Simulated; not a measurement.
Values are calculated unless marked as measured or tabulated.
In IX, configuration [Ar] 3d10 4s2 4p(1/2: 1, 3/2: 4) 4d(3/2: 4, 5/2: 2) (not the ground configuration). Level of theory: Dirac Kohn-Sham, PBE, spin-unpolarised, spherical densities, finite nucleus; Fermi nuclear charge, rms radius 4.6156 fm (a radial shooting solver on a logarithmic mesh with Libxc functionals).

Unscreened Slater integrals over Kohn-Sham orbitals (hartree). Large and small components are both included.

\begin{tabular}{lr}
integral & value \\ \hline
F0(4d5/2,4d5/2) & 0.91124 \\
F2(4d5/2,4d5/2) & 0.46873 \\
F4(4d5/2,4d5/2) & 0.31403 \\
F0(4d5/2,4d3/2) & 0.91486 \\
F2(4d5/2,4d3/2) & 0.47041 \\
G2(4d5/2,4d3/2) & 0.47003 \\
G4(4d5/2,4d3/2) & 0.31490 \\
F0(4d5/2,4p3/2) & 0.96116 \\
F2(4d5/2,4p3/2) & 0.49546 \\
G1(4d5/2,4p3/2) & 0.62985 \\
G3(4d5/2,4p3/2) & 0.39346 \\
F0(4d5/2,4p1/2) & 0.97236 \\
G3(4d5/2,4p1/2) & 0.39330 \\
F0(4d3/2,4d3/2) & 0.91854 \\
F2(4d3/2,4d3/2) & 0.47219 \\
F0(4d3/2,4p3/2) & 0.96549 \\
F2(4d3/2,4p3/2) & 0.49821 \\
G1(4d3/2,4p3/2) & 0.63346 \\
G3(4d3/2,4p3/2) & 0.39591 \\
F0(4d3/2,4p1/2) & 0.97689 \\
G1(4d3/2,4p1/2) & 0.63617 \\
F0(4p3/2,4p3/2) & 1.0216 \\
F2(4p3/2,4p3/2) & 0.53969 \\
F0(4p3/2,4p1/2) & 1.0353 \\
G2(4p3/2,4p1/2) & 0.54489 \\
F0(4p1/2,4p1/2) & 1.0498 \\
\end{tabular}

The run behind this needed 0.13 s on one thread (processor not recorded).
